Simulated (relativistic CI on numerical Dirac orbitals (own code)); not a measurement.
Method of calculation: Dirac-Coulomb-Breit CI, orbitals from a KLI potential per configuration, a model potential for QED, unscaled Slater integrals (own radial code, finite nucleus).

CI space (outside the closed core [Kr] 4d10): 4f14.5s2.5p2, 4f14.5s.5p3, 4f14.5s2.5p.5d, 4f14.5p4, 4f14.5s2.5d2, 4f14.5s2.5p.5f, 4f14.5s.5p2.5d, 4f14.5s2.5p.5g, 4f14.5s2.5f2, 4f14.5s.5p2.5f, 4f14.5p2.5d2, 4f12.5s2.5p4, 4f14.5s2.5d.5f, 4f14.5s.5p2.5g, 4f14.5p3.5d, 4f14.5s.5p.5d2, 4f13.5s2.5p3, 4f14.5s2.5p.6s, 4f14.5s2.5g2, 4f13.5s.5p4, 4f14.5s2.5d.6s, 4f14.5p2.5f2, 4f14.5s2.5p.6p, 4f14.5s2.5d.5g, 4f14.5p3.5f, 4f14.5s.5p.5d.5f, 4f14.5s2.5f.6s, 4f14.5p3.6s, 4f13.5s.5p3.5d, 4f14.5s.5p.5d.6s, 4f13.5s2.5p.5d2, 4f14.5s.5p2.6s, 4f13.5s2.5p2.5d, 4f14.5s2.5p.6d, 4f14.5p2.5g2, 4f14.5s2.5f.5g. Levels of other configurations are missing.

At this charge energies of transitions that change n are usually good to better than 1 %, and those within a shell (Δn = 0) to a few per cent.

Outline of the computed level scheme of Sg XLIII. Lowest level of each configuration: 4f14.5s2.5p2 3P_0 at 0.000 eV; 4f14.5s.5p3 3P°_2 at 279.240 eV; 4f14.5s2.5p.5d 3F°_2 at 331.038 eV; 4f14.5s.5p2.5d 3D_1 at 430.173 eV; 4f14.5s2.5p.5f 3G_3 at 552.101 eV; 4f14.5p4 3P_2 at 573.806 eV; 4f13.5s2.5p3 3G_5 at 576.118 eV.

Some strong electric-dipole decays among the lowest 45 levels: 4f14.5s2.5p.5d 3D°_1 → 4f14.5s2.5p2 3P_0 (5.8e+12 s⁻¹); 4f14.5s2.5p.5d 3P°_0 → 4f14.5s2.5p2 3P_1 (4.1e+12 s⁻¹); 4f14.5s2.5p.5d 3F°_3 → 4f14.5s2.5p2 1D_2 (3.8e+12 s⁻¹); 4f14.5s2.5p.5d 3P°_1 → 4f14.5s2.5p2 3P_1 (3.6e+12 s⁻¹); 4f14.5s.5p3 1D°_2 → 4f14.5s2.5p2 1D_2 (2.8e+12 s⁻¹); 4f14.5s2.5p.5d 3D°_2 → 4f14.5s2.5p2 1D_2 (2.8e+12 s⁻¹); 4f14.5s.5p3 3S°_1 → 4f14.5s2.5p2 1D_2 (2.3e+12 s⁻¹); 4f14.5p4 1S_0 → 4f14.5s.5p3 3D°_1 (2.2e+12 s⁻¹).

LS names give the leading component of a level, which can be under half, so a name can repeat, a term be missing and a line seem to break the LS rules.

The run behind this took 4.9 s (wall time) on one thread (processor not recorded).
